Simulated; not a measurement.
Values are calculated unless marked as measured or tabulated.
All-electron atom: Bh V in [Rn] 5f14 6d3. Code: a radial shooting solver on a logarithmic mesh with Libxc functionals. Model: scalar-relativistic Kohn-Sham, LDA (Slater exchange, Perdew-Wang correlation), spin-polarised, spherical densities, point nucleus; open shells are filled with parallel spins first (spin-orbit coupling, left out, can overturn this in heavy ions).

Radial electron density D(r) = 4 pi r^2 rho(r):

r (bohr),D(r) (e/bohr),spin D(r)
0.001178,62.59,-0.000209
0.001596,83.25,-0.000270
0.002163,107.1,-0.000334
0.002955,132.4,-0.000395
0.004005,153.2,-0.000440
0.005427,164.3,-0.000483
0.007355,161.4,-0.000575
0.01005,147.6,-0.000815
0.01362,139.5,-0.00107
0.01846,157.1,-0.0000906
0.02501,198.0,0.00659
0.03417,220.8,0.0290
0.04631,194.1,0.0722
0.06277,175.7,0.113
0.08507,210.7,0.0852
0.1162,200.0,-0.00868
0.1575,147.1,0.0407
0.2135,164.9,0.187
0.2893,134.2,0.0409
0.3952,68.81,0.136
0.5356,65.80,0.415
0.7259,49.08,-0.0449
0.9838,27.12,0.456
1.344,13.68,1.98
1.822,5.035,2.03
2.469,1.202,0.875
3.346,0.1607,0.149
4.571,0.007254,0.00718

D(r) has 5 maxima, at r = 0.00593, 0.0334, 0.0967, 0.229, 0.527 bohr, and minima at 0.0133, 0.0593, 0.165, 0.446 bohr, inside which lie 1.79, 10.58, 30.20, 62.93 electrons.

The run behind this took 0.55 s (wall time) on one thread of Arm Neoverse N1. The host was shared with other jobs, which can slow a run.
